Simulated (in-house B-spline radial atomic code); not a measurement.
A radial electron density 4πr²n(r) was computed for an atom or ion in its tabulated ground configuration with a B-spline radial code for spherical atoms; method: Dirac-Kohn-Sham RPBE, spherical fractional occupations. Columns: r (bohr), 4πr²n(r) (electrons per bohr), bar.

```
0.000187    6.687 #
0.000234    9.223 ##
0.000292    12.49 ###
0.000364    16.69 ###
0.000455    22.13 #####
0.000569    29.06 ######
 0.00071    37.69 ########
0.000887    48.41 ##########
 0.00111    61.58 #############
 0.00138    76.73 ################
 0.00173    94.86 ###################
 0.00216    114.5 #######################
  0.0027    135.2 ############################
 0.00337    154.9 ################################
 0.00421    171.6 ###################################
 0.00526    182.5 #####################################
 0.00658    185.5 ######################################
 0.00821      180 #####################################
  0.0103    168.8 ##################################
  0.0128    159.1 ################################
   0.016    158.8 ################################
    0.02    173.2 ###################################
   0.025    196.9 ########################################
  0.0312    213.7 ###########################################
   0.039    208.4 ##########################################
  0.0487    186.6 ######################################
  0.0609    177.2 ####################################
   0.076    197.2 ########################################
   0.095    216.2 ############################################
   0.119    192.4 #######################################
   0.148    152.6 ###############################
   0.185    151.7 ###############################
   0.231    166.3 ##################################
   0.289    133.5 ###########################
   0.361    81.12 #################
   0.451    64.16 #############
   0.563    64.31 #############
   0.704    51.66 ###########
   0.879    34.36 #######
     1.1    21.74 ####
    1.37    12.84 ###
    1.71    6.325 #
    2.14    2.483 #
    2.67   0.7841 
    3.34   0.1812 
    4.17  0.02587 
    5.21 0.001759 
    6.51 5.019e-05
```

**Question.** Which atom or ion is it?
A. Bh4+
B. Bh3+
C. Sg4+
D. Db4+

**Answer.** A. The area under the curve, ∫4πr²n dr = ∫r·4πr²n d(ln r) on this logarithmic grid, is 103 electrons, which only this option has. The configuration is [Rn] 5f14 6d3.

The run behind this took 2.9 s of wall time on one thread (processor not recorded).
